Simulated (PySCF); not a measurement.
Task: Write a Z-matrix for `C[Si]1(P)CC1` as optimised with PBE0-D3(BJ)/def2-SVP.

Result: 
Z-matrix in Å and degrees, rows numbered from 1:
```
C 
Si  1  1.8722
P   2  2.2426  1  119.68
C   2  1.8618  1  119.74  3  -152.14
C   4  1.5403  2   65.59  1  -104.60
H   1  1.1008  2  111.16  3    58.81
H   1  1.1009  2  109.69  3   178.66
H   1  1.1006  2  110.94  3   -61.60
H   3  1.4305  2   94.95  1   -47.64
H   3  1.4305  2   94.87  1    46.12
H   4  1.0955  2  119.55  5  -107.94
H   4  1.0963  2  118.87  5   108.05
H   5  1.0963  2  118.65  4  -107.89
H   5  1.0954  2  119.81  4   107.89
```

Si2 (four-coordinate silicon) has angles from 48.9° to 119.7°. P3 (three-coordinate phosphorus) is pyramidal (angles 95.0°, 94.9° and 93.3°, sum 283.1°, 0.85 Å off the plane of its three neighbours). The 3-membered ring Si2–C4–C5 has internal angles of 48.9° to 65.6°.

Level of theory: PBE0-D3(BJ)/def2-SVP geometry optimisation, gas phase (PySCF).

Whether it is a minimum is left open (no frequencies). The numbers are those of one conformer (C1–Si2–P3–H -48° and 46°).

Time: 45 s of wall time; peak memory 0.50 GiB. Hardware: one thread of an Intel Xeon Platinum 8488C, shared host. This is the geometry optimisation.
